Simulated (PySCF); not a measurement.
# Nuclear quadrupole coupling in `CC[SiH2][Si@@H](CC)[SiH2]N`

C4H17NSi3.
Cartesian coordinates in Å at the GFN2-xTB level; atoms count from 1:
```
atom  x, y, z in Å
C1     4.1470    0.4813    0.1434
C2     2.7757    0.2532   -0.4774
Si3    1.5001   -0.4475    0.7523
Si4   -0.5409   -0.6672   -0.3358
C5    -1.7982   -1.3348    0.9504
C6    -3.1936   -1.5378    0.3755
Si7   -1.4130    1.2037   -1.4002
N8    -1.8652    2.2813   -0.1263
H9     4.0815    1.1998    0.9573
H10    4.5438   -0.4483    0.5459
H11    4.8554    0.8629   -0.5913
H12    2.8773   -0.4286   -1.3240
H13    2.4084    1.1956   -0.8885
H14    1.4613    0.4694    1.9048
H15    2.0758   -1.6917    1.2956
H16   -0.4563   -1.7506   -1.3465
H17   -1.4388   -2.2829    1.3547
H18   -1.8572   -0.6469    1.7968
H19   -3.6023   -0.5959    0.0132
H20   -3.1625   -2.2344   -0.4595
H21   -3.8767   -1.9371    1.1247
H22   -0.4254    1.9799   -2.1594
H23   -2.5137    0.9398   -2.3534
H24   -2.4543    1.9387    0.6152
H25   -2.1392    3.2223   -0.3584
```

Field gradients from the PBE0/pcSseg-1 density (PySCF, non-relativistic), principal values in atomic units, ordered |Vxx| ≤ |Vyy| ≤ |Vzz|:

```tsv
atom	Vxx	Vyy	Vzz
N8	0.3382	0.6177	-0.9559
```

**Question.** Find the asymmetry η = (Vxx − Vyy)/Vzz and the couplings χ = eQV/h (234.96 MHz × Q in barn × V in au), with Q(14N) = 0.02044 b.

**Answer.** 
```csv
atom,environment,nucleus,η,χzz (MHz),χxx (MHz),χyy (MHz)
N8,silicon-bound nitrogen,14N,0.29,-4.591,1.624,2.966
```

The tensor is traceless: Vxx + Vyy + Vzz = 0.

**Question.** What is Vzz at N8 in SI units (1 au = 9.71736 × 10²¹ V/m²)?

**Answer.** -0.9559 au = -9.289 × 10²¹ V/m².

Were the hydrogens deuterons (Q(2H) = 0.00286 b), χzz would run from 101 kHz (H23) to 289 kHz (H25 and H24).

The structure is a single GFN2-xTB conformer in the gas phase; no vibrational or solvent corrections. GFN2-xTB bond lengths can be off by several hundredths of an ångström, more for odd bonds, and the gradients follow them. With so small a basis the couplings can be 20 % off.

The PBE0/pcSseg-1 NMR shielding run behind this (25 atoms in its input) took 95 s on one thread of Arm Neoverse N1, with a peak memory of 1.1 GiB. The host was shared with other jobs, which can slow a run.
